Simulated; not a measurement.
Consider the cleavage of the Zn–B bond: `C[SiH2][BH][ZnH]` + H–F → `[F][ZnH]` + `B[SiH2]C`.

Computed with an electronic-structure code on PBE0-D4/def2-TZVP structures; ΔE is electronic, products minus reactants. CCSD(T)/CBS adds triple-zeta CCSD(T) − MP2 to the extrapolated MP2 energy (def2 sets, frozen cores). This one scheme is used for every species. DFT in def2-TZVPP. B3LYP here is the variant with VWN-RPA as its local correlation; programs differ in this. Scalar relativity is left out up to krypton. One conformer a species, not always the lowest.

```json
{"level": "PBE-D4", "ΔE (kJ/mol)": "-89.2", "difference from CCSD(T)/CBS": "9.8"}
{"level": "r2SCAN-D4", "ΔE (kJ/mol)": "-102.5", "difference from CCSD(T)/CBS": "-3.5"}
{"level": "PBE0-D4", "ΔE (kJ/mol)": "-89.2", "difference from CCSD(T)/CBS": "9.8"}
{"level": "B3LYP-D4", "ΔE (kJ/mol)": "-102.3", "difference from CCSD(T)/CBS": "-3.3"}
{"level": "ωB97X-V", "ΔE (kJ/mol)": "-106.3", "difference from CCSD(T)/CBS": "-7.3"}
{"level": "ωB97M-V", "ΔE (kJ/mol)": "-99.8", "difference from CCSD(T)/CBS": "-0.8"}
{"level": "B2PLYP", "ΔE (kJ/mol)": "-108.3", "difference from CCSD(T)/CBS": "-9.3"}
{"level": "PBE", "ΔE (kJ/mol)": "-93.5", "difference from CCSD(T)/CBS": "5.5"}
{"level": "r2SCAN", "ΔE (kJ/mol)": "-103.7", "difference from CCSD(T)/CBS": "-4.7"}
{"level": "PBE0", "ΔE (kJ/mol)": "-93.1", "difference from CCSD(T)/CBS": "5.9"}
{"level": "B3LYP", "ΔE (kJ/mol)": "-109.3", "difference from CCSD(T)/CBS": "-10.3"}
{"level": "HF/def2-TZVPP", "ΔE (kJ/mol)": "-125.6", "difference from CCSD(T)/CBS": "-26.6"}
{"level": "MP2/def2-TZVPP", "ΔE (kJ/mol)": "-98.2", "difference from CCSD(T)/CBS": "0.8"}
{"level": "SCS-MP2/def2-TZVPP", "ΔE (kJ/mol)": "-105.9", "difference from CCSD(T)/CBS": "-6.9"}
{"level": "CCSD/def2-TZVPP", "ΔE (kJ/mol)": "-100.3", "difference from CCSD(T)/CBS": "-1.3"}
{"level": "CCSD(T)/def2-TZVPP", "ΔE (kJ/mol)": "-96.3", "difference from CCSD(T)/CBS": "2.7"}
{"level": "HF/def2-QZVPP", "ΔE (kJ/mol)": "-131.2", "difference from CCSD(T)/CBS": "-32.2"}
{"level": "MP2/def2-QZVPP", "ΔE (kJ/mol)": "-101.7", "difference from CCSD(T)/CBS": "-2.7"}
{"level": "SCS-MP2/def2-QZVPP", "ΔE (kJ/mol)": "-109.1", "difference from CCSD(T)/CBS": "-10.1"}
{"level": "HF/CBS(def2)", "ΔE (kJ/mol)": "-132.0", "difference from CCSD(T)/CBS": "-33.0"}
{"level": "MP2/CBS(def2)", "ΔE (kJ/mol)": "-101.0", "difference from CCSD(T)/CBS": "-2.0"}
{"level": "CCSD/CBS(def2)", "ΔE (kJ/mol)": "-103.0", "difference from CCSD(T)/CBS": "-4.0"}
{"level": "CCSD(T)/CBS", "ΔE (kJ/mol)": "-99.0", "difference from CCSD(T)/CBS": "0"}
```

Largest T1 diagnostic among the species: 0.018.

The D4 term adds +7.0 kJ/mol with B3LYP and +3.9 kJ/mol with PBE0; it sums over pairs of atoms, weighted by their polarisabilities, and B3LYP, whose exchange is more repulsive, gets the larger term. In def2-TZVPP, CCSD(T) changes the Hartree–Fock value by +29.3 kJ/mol (the triples alone add +4.0 kJ/mol) and MP2 by +27.4 kJ/mol.

Wall-clock times of runs on species here (2 to 11 atoms): CCSD(T)/def2-QZVPP single point, 0.75 s on 2 threads; PBE-D4/def2-TZVPP single point (4 runs), 0.2 to 3.2 s each on 2 to 4 threads; B3LYP-D4/def2-TZVPP single point (4 runs), 0.25 to 7 s each on 2 to 4 threads; wB97M-V/def2-TZVPP single point (4 runs), 0.55 to 15 s each on 2 to 4 threads; PBE0-D4/def2-TZVP vibrational analysis (3 runs), 1.2 to 82 s each on 2 threads; CCSD(T)/def2-TZVPP single point (2 runs), 0.25 to 36 s each on 2 threads. They ran on various AMD EPYC and Arm Neoverse processors (where recorded). Some hosts were shared, so the times are rough. The program was a development build.
